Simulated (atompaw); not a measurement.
# P (Z = 15): PAW (atompaw) pseudisation with PBE, scalar-relativistic reference atom.

atompaw 4.2.0.5 was run on this input:

```
P 15
GGA-PBE scalarrelativistic loggrid 1500 logderivrange -3 5 201
3 3 0 0 0 0
3 1 3
0 0 0
c
c
v
c
v
1
2.10 1.95 1.75 2.05
y
3.45
n
y
0.05
n
bloechl gaussian
bessel
PWSCFOUT
UPFDX 0.0125d0 UPFXMIN -7.d0 UPFZMESH 15.d0
END
```

Command:

```bash
atompaw < P.input > P.log
```

The program printed (summary file):

```
[... start of the log left out ...]
   3  1      3.0000000E+00 -4.0474358E-01

 Total energy
   Total                    :     -683.80432760087933
   Valence                  :      -55.14064072563057

 PAW parameters:
       lmax =            1
         rc =    2.1095813147687421
        irc =         1043
   rc_shape =    1.9637946544945331
    rc_vloc =    1.7567775706067623
    rc_core =    2.0598215721874849
   Vloc: truncated form - Vps(r)=A.sin(qr)/r for r<rc
   Projector type: Bloechl + Gram-Schmidt ortho.
   Gaussian compensation charge shape with gausstol =   1.0000E-04

 Number of basis functions     4
 No.   n  nodes  l      Energy         Cp coeff         Occ
  1    3    2    0   -0.1026728E+01 -0.3504342E+01  0.2000000E+01
  2  999    3    0    0.3450000E+01 -0.6935817E+01  0.0000000E+00
  3    3    1    1   -0.4047436E+00 -0.8383422E+00  0.3000000E+01
  4  999    2    1    0.5000000E-01  0.2149183E+02  0.0000000E+00

 Eigenvalues of overlap operator (in the basis of projectors):
    1       -7.03812529E-03
    2        2.79278016E-01
    3        1.33759803E+00
    4        2.69152165E+00

The overlap operator has at least one negative eigenvalue!
It might be not positive definite...
Program is stopping.
This probably means that your projectors are too similar
or that your PAW basis is incomplete.
Advice: try to change your input parameters (f.i. : reference energies).
```

The run stopped because the overlap operator built from these waves and projectors is not positive definite.

The run took about 1.6 s on one core of a shared server CPU.
